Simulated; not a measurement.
`C[O][InH][O]C` → `C[O][InH2]` + `C=O` at 400 K and 1 bar (β-hydride elimination).

Computed with an electronic-structure code on PBE0-D4/def2-TZVP structures; ΔE is electronic, products minus reactants. CBS: MP2 limit from def2 TZ/QZ plus the TZ coupled-cluster correction, frozen cores. This one scheme is used for every species. def2 core potentials past Kr. For In outer-core shells are correlated without core-valence functions, which leaves a few kJ/mol of doubt a bond. Each species was taken in one conformer, which may not be the lowest.

```
        species  CCSD(T)/CBS energy (Eh)  H − E (kJ/mol)  S (J/(mol·K))
`C[O][InH][O]C`               -420.46517           270.6          448.6
   `C[O][InH2]`               -306.01914           165.3          344.2
          `C=O`               -114.39408            83.9          229.4
```

H − E and S are ideal-gas, rigid-rotor, harmonic terms from PBE0-D4/def2-TZVP, for one conformer and one mirror image of each species. 1 Eh = 2625.50 kJ/mol, R = 8.31446 J/(mol·K).

**Question.** By hand: ΔE, ΔH, ΔS and ΔG.

**Answer.** ΔE = (-306.01914) + (-114.39408) − (-420.46517) = 0.05195 Eh = 136.4 kJ/mol. Δ(H − E) = 165.3 + 83.9 − 270.6 = -21.4, so ΔH = 115.0 kJ/mol. ΔS = 344.2 + 229.4 − 448.6 = 125.0 J/(mol·K). ΔG = 115.0 − 400 × (125.0)/1000 = 65.0 kJ/mol.

**Question.** By hand: the equilibrium constant, and the temperature at which ΔG would vanish if ΔH and ΔS stayed fixed.

**Answer.** log₁₀ K = −ΔG/(RT ln 10) = -8.5. ΔG = 0 at ΔH/ΔS = 920 K.

The number of gas molecules changes by +1, which sets the sign of ΔS. A doubt of 5 kJ/mol in ΔE shifts log₁₀ K by 0.7 here. Other conformers and mirror images would add mixing entropy, several J/(mol·K) or more a flexible species. Modes under 60 cm⁻¹, often nearly free rotors, make the harmonic entropy too high. These are equilibria of isolated gas molecules and say nothing of rates. Largest T1 diagnostic: 0.017 (customary marks: 0.02 for closed shells, 0.045 for open ones).

Wall-clock times of runs on species here (4 to 12 atoms): PBE0-D4/def2-TZVP relaxation (3 runs), 4.1 s to 2.6 min each; PBE0-D4/def2-TZVP vibrational analysis (3 runs), 4 s to 3.9 min each. They ran on 2 to 4 threads of Arm Neoverse V1 or Arm Neoverse V2 (where recorded). Some hosts were shared with other jobs. The program was a development build.
